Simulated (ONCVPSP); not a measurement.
**Logarithmic derivatives: lawrencium, ONCV**

```
Element                 : lawrencium (Lr)
Generator               : ONCVPSP 4.0.1
Type                    : optimised norm-conserving Vanderbilt (ONCV)
Functional              : PBE
Relativity              : scalar-relativistic
Frozen core             : [Xe] 4f14 5d10
Valence charge          : 25
Reference configuration : 5f14 6s2 6p6 7s1 (charge +2)
Partial waves           : 6s+7s: rc 2.00 bohr, ncon 4, nbas 7, qcut 5 1/bohr, 2 projectors; 6p: rc 2.00 bohr, ncon 3, nbas 6, qcut 6.9 1/bohr, 1 projector; d scattering state at 0.11 Ha: rc 1.90 bohr, ncon 4, nbas 8, qcut 5.9 1/bohr, 2 projectors, debl 1.7 Ha; 5f: rc 0.90 bohr, ncon 5, nbas 8, qcut 11.7 1/bohr, 2 projectors, debl 2.5 Ha
Local potential         : polynomial inside 0.70 bohr (lpopt 5, dvloc0 3 Ha)
Core correction         : Teter function, fcfact 5.25, rcfact 1.05
```

In the d channel the program set the typed energies aside and used 0.050, 1.750 Ha.

The phase is arctan(r·R′/R) of the radial function R(r), unwrapped; energies in Ha, scanned from -5 to 5 Ha. A pole is an energy at which the radial function vanishes at the test radius. The pseudo phase is shifted by a multiple of π to meet the all-electron one at the reference energy, and phase errors are pseudo minus all-electron; the curves can meet again beyond the range given. Levels narrower than the energy grid can be missing from the lists of poles.

Problem. For each channel, where are the poles, and over which energies does the pseudopotential scatter like the atom?

Solution.

| channel | radius (bohr) | reference energy (Ha) | poles, all-electron | poles, pseudo | unbroken range about the reference energy with phases within 0.05 rad | phase error 1 Ha above the reference energy (rad) |
| --- | --- | --- | --- | --- | --- | --- |
| s | 2.03 | -0.67 | -3.02, 3.61 | -3.02, 0.70, 3.86 | below 0.4 | -0.033 |
| p | 2.03 | -1.70 | -1.06 | -1.08, 2.10 | below -0.1 | -0.012 |
| d | 1.93 | 0.05 | 1.54 | 1.54 | below 4.4 | -0.000 |
| f | 0.91 | -1.04 | none | none | the whole range | +0.000 |

Note: ghosts flagged at negative energy: s at -812.2 eV, p at -583.1 eV, d at -159.9 eV; GHOST(+) flagged for s at 19.1 eV. A true bound ghost makes a file unfit for plane-wave use.

Phases in the f channel:

```csv
E (Ha),all-electron,pseudo
-4.96,0.603,0.603
-4.48,0.449,0.449
-4.00,0.256,0.256
-3.52,0.024,0.024
-3.04,-0.229,-0.229
-2.56,-0.474,-0.473
-2.08,-0.687,-0.687
-1.60,-0.860,-0.859
-1.12,-0.995,-0.995
-0.64,-1.102,-1.102
-0.16,-1.186,-1.186
0.32,-1.254,-1.254
0.80,-1.309,-1.309
1.28,-1.355,-1.355
1.76,-1.395,-1.395
2.24,-1.429,-1.429
2.72,-1.458,-1.458
3.20,-1.485,-1.485
3.68,-1.509,-1.509
4.16,-1.531,-1.531
4.64,-1.551,-1.551
```

Run time: the ONCVPSP run behind this took 4.5 s on one thread (processor not recorded).
